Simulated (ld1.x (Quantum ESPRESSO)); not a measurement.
## Logarithmic derivatives: Ho, PAW

holmium, PAW, made with ld1.x (Quantum ESPRESSO) 7.5 (LDA (PZ), fully relativistic). Core [Kr] 4d10, reference 4f10 5s2 5p6 5d1 6s2 6p0. Waves: 5s (bound): rcut 2.02, rcutus 2.14 bohr; 6s (bound): rcut 2.02, rcutus 2.14 bohr; 5p (bound): rcut 3.66, rcutus 3.98 bohr; 6p (bound, empty): rcut 3.66, rcutus 3.98 bohr; 5d (bound): rcut 3.40, rcutus 3.66 bohr; 5d channel at 1.55 Ry: rcut 3.40, rcutus 3.66 bohr; 4f (bound): rcut 0.88, rcutus 1.14 bohr; 4f channel at 1.9 Ry: rcut 0.88, rcutus 1.14 bohr. Local part: all-electron potential smoothed inside 3.60 bohr (lloc = -1). Core correction: a·sin(br)/r model core, default radius (core density twice the valence density). Augmentation charge: BESSEL, radius 0.70 bohr.

Open shells are filled in proportion to 2j + 1 (rel_dist='average').

The phase is arctan(r·u′/u) with u = r·R(r), unwrapped; energies in Ry, scanned from -6 to 5 Ry. A pole is an energy at which the radial function vanishes at the test radius. The pseudo phase is shifted by a multiple of π to meet the all-electron one at the reference energy, and phase errors are pseudo minus all-electron; the curves can meet again beyond the range given. Levels narrower than the energy grid can be missing from the lists of poles.

```json
{"channel": "s", "radius (bohr)": "4.32", "reference energy (Ry)": "-0.33", "poles, all-electron": "0.12, 3.12", "poles, pseudo": "0.12, 3.13", "unbroken range about the reference energy with phases within 0.05 rad": "the whole range", "phase error 1 Ry above the reference energy (rad)": "+0.001"}
{"channel": "p1/2", "radius (bohr)": "4.32", "reference energy (Ry)": "-0.12", "poles, all-electron": "0.66, 3.81", "poles, pseudo": "0.84, 1.94", "unbroken range about the reference energy with phases within 0.05 rad": "below 0.8", "phase error 1 Ry above the reference energy (rad)": "+0.057"}
{"channel": "d3/2", "radius (bohr)": "4.32", "reference energy (Ry)": "-0.19", "poles, all-electron": "-0.06, 2.00", "poles, pseudo": "-0.05, 2.02", "unbroken range about the reference energy with phases within 0.05 rad": "below 0.5", "phase error 1 Ry above the reference energy (rad)": "+0.203"}
{"channel": "d5/2", "radius (bohr)": "4.32", "reference energy (Ry)": "-0.17", "poles, all-electron": "-0.02, 2.04", "poles, pseudo": "-0.02, 2.07", "unbroken range about the reference energy with phases within 0.05 rad": "below 0.5", "phase error 1 Ry above the reference energy (rad)": "+0.170"}
{"channel": "f5/2", "radius (bohr)": "4.32", "reference energy (Ry)": "-0.74", "poles, all-electron": "1.54, 4.06", "poles, pseudo": "1.54, 4.17", "unbroken range about the reference energy with phases within 0.05 rad": "below 2.6", "phase error 1 Ry above the reference energy (rad)": "+0.002"}
{"channel": "f7/2", "radius (bohr)": "4.32", "reference energy (Ry)": "-0.67", "poles, all-electron": "1.54, 4.07", "poles, pseudo": "1.54, 4.19", "unbroken range about the reference energy with phases within 0.05 rad": "below 2.6", "phase error 1 Ry above the reference energy (rad)": "+0.003"}
```

The ghost test of this file was not conclusive.

Phases in the f7/2 channel:

```csv
E (Ry),all-electron,pseudo
-6.00,1.479,1.479
-5.48,1.475,1.475
-4.96,1.470,1.470
-4.44,1.465,1.465
-3.92,1.458,1.458
-3.40,1.451,1.451
-2.88,1.441,1.442
-2.36,1.429,1.430
-1.84,1.414,1.414
-1.32,1.391,1.391
-0.80,1.353,1.353
-0.28,1.290,1.290
0.24,1.094,1.095
0.76,-0.539,-0.525
1.28,-1.466,-1.464
1.80,-1.649,-1.649
2.32,-1.907,-1.904
2.84,-4.157,-4.115
3.36,-4.592,-4.580
3.88,-4.688,-4.677
4.40,-4.750,-4.734
4.92,-4.825,-4.789
```

The run behind this took 2.4 s of wall time on one thread (processor not recorded).
